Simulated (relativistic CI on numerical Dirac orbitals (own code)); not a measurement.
# Slater and spin-orbit integrals, Bk87+

These numbers are calculated, not measured: Dirac-Coulomb-Breit CI, KLI orbitals optimised for each configuration, model QED, unscaled Slater integrals (own radial code, finite nucleus).

Slater integrals F^k, G^k are unscaled and averaged over j, outside the closed core 1s2; ζ comes from projecting the Hamiltonian with its Breit term on Σ l·s of the shell.

- 2s2 2p5 3s: ζ(2p) = 2.7393e+07, G^1(2p,3s) = 218960 cm⁻¹; <r>(2p) = 0.04796, <r^2>(2p) = 0.002856, <r>(3s) = 0.1251, <r^2>(3s) = 0.01802 (bohr units).
- 2s2 2p5 3p: ζ(2p) = 2.7395e+07, F^2(2p,3p) = 555080, G^0(2p,3p) = 237870, G^2(2p,3p) = 246940, ζ(3p) = 7.7288e+06 cm⁻¹; <r>(2p) = 0.04797, <r^2>(2p) = 0.002857, <r>(3p) = 0.126, <r^2>(3p) = 0.01857 (bohr units).
- 2s2 2p5 3d: ζ(2p) = 2.7417e+07, F^2(2p,3d) = 679550, G^1(2p,3d) = 626950, G^3(2p,3d) = 361560, ζ(3d) = 981680 cm⁻¹; <r>(2p) = 0.04797, <r^2>(2p) = 0.002857, <r>(3d) = 0.1133, <r^2>(3d) = 0.0148 (bohr units).

Averages of the first 10 configurations, taken without configuration mixing, which lowers the lowest level and can move excited configurations by several eV; other configurations of the list can lie among them:

```json
{"Configuration": "2s2 2p6", "Parity": "even", "States": "1", "Average energy above the lowest level (eV)": "1.7"}
{"Configuration": "2s2 2p5 3s", "Parity": "odd", "States": "12", "Average energy above the lowest level (eV)": "15912.5"}
{"Configuration": "2s2 2p5 3p", "Parity": "even", "States": "36", "Average energy above the lowest level (eV)": "17104.9"}
{"Configuration": "2s2 2p5 3d", "Parity": "odd", "States": "60", "Average energy above the lowest level (eV)": "17998.7"}
{"Configuration": "2s 2p6 3s", "Parity": "even", "States": "4", "Average energy above the lowest level (eV)": "20079.7"}
{"Configuration": "2s 2p6 3p", "Parity": "odd", "States": "12", "Average energy above the lowest level (eV)": "21262.1"}
{"Configuration": "2s 2p6 3d", "Parity": "even", "States": "20", "Average energy above the lowest level (eV)": "22156.5"}
{"Configuration": "2s2 2p5 4s", "Parity": "odd", "States": "12", "Average energy above the lowest level (eV)": "22434.5"}
{"Configuration": "2s2 2p5 4p", "Parity": "even", "States": "36", "Average energy above the lowest level (eV)": "22922.4"}
{"Configuration": "2s2 2p5 4d", "Parity": "odd", "States": "60", "Average energy above the lowest level (eV)": "23285.6"}
```

The run behind this needed 0.49 s on one thread (processor not recorded).
